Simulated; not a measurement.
The numbers below are computed, except where a source is named.
Po, configuration [Hg] 6p4.

Code: a radial shooting solver on a logarithmic mesh with Libxc functionals. Model: scalar-relativistic Kohn-Sham, PBE, spin-polarised, spherical densities, finite nucleus; open shells are filled with parallel spins first (spin-orbit coupling, left out, can overturn this in heavy ions); Fermi nuclear charge, rms radius 5.5628 fm.

Energy parts (Ry):
part                        energy
total                  -44370.9277
kinetic                 50468.6492
electron-nucleus      -111011.0904
Hartree                 16976.9650
exchange-correlation     -805.4514

Orbitals (lengths in bohr, moments of r in powers of bohr; <r^-3> diverges for s and p1/2; r(90%) holds 90 % of the orbital's charge):
orbital  occ.  eigenvalue (Ry)  <r^-3>  r(90%)      <r^2>
1s up       1        -6850.844       -  0.0285  0.0003356
1s down     1        -6850.842       -  0.0285  0.0003356
2s up       1        -1236.572       -   0.102   0.005075
2s down     1        -1236.571       -   0.102   0.005075
2p up       3        -1055.259   32570  0.0974   0.004359
2p down     3        -1055.257   32570  0.0974   0.004359
3s up       1        -300.1231       -   0.248    0.03258
3s down     1        -300.1219       -   0.248    0.03258
3p up       3        -248.4743    7625   0.256    0.03395
3p down     3        -248.4729    7625   0.256    0.03395
3d up       5        -197.2817   911.3   0.240    0.02815
3d down     5        -197.2804   911.3   0.240    0.02815
4s up       1        -69.79147       -   0.530     0.1545
4s down     1        -69.78939       -   0.530     0.1545
4p up       3        -52.86389    1901   0.572     0.1775
4p down     3        -52.86167    1901   0.572     0.1775
4d up       5        -33.72706   202.3   0.616     0.1979
4d down     5        -33.72455   202.3   0.616     0.1979
4f up       7        -12.72077   42.12   0.677     0.2190
4f down     7        -12.71790   42.12   0.677     0.2190
5s up       1        -12.61929       -    1.15     0.7335
5s down     1        -12.61320       -    1.15     0.7335
5p up       3         -7.80153   374.6    1.32     0.9550
5p down     3         -7.79565   374.7    1.32     0.9540
5d up       5         -2.44349   27.36    1.76      1.600
5d down     5         -2.42823   27.58    1.75      1.581
6s up       1         -1.27201       -    3.00      4.807
6s down     1         -1.19534       -    2.99      4.745
6p up       3         -0.44899   32.47    4.20      9.015
6p down     1         -0.36167   32.10    4.34      9.477

The highest occupied level is 6p down at -4.921 eV. Summed over all electrons, <r^2> = 76.18 bohr^2, which gives a Langevin (diamagnetic) susceptibility term of -60.3 x 10^-6 cm^3/mol. Spin moment in Bohr magnetons: 2.

Time and hardware: the calculation behind this took 0.44 s (wall time) on one thread (processor not recorded).
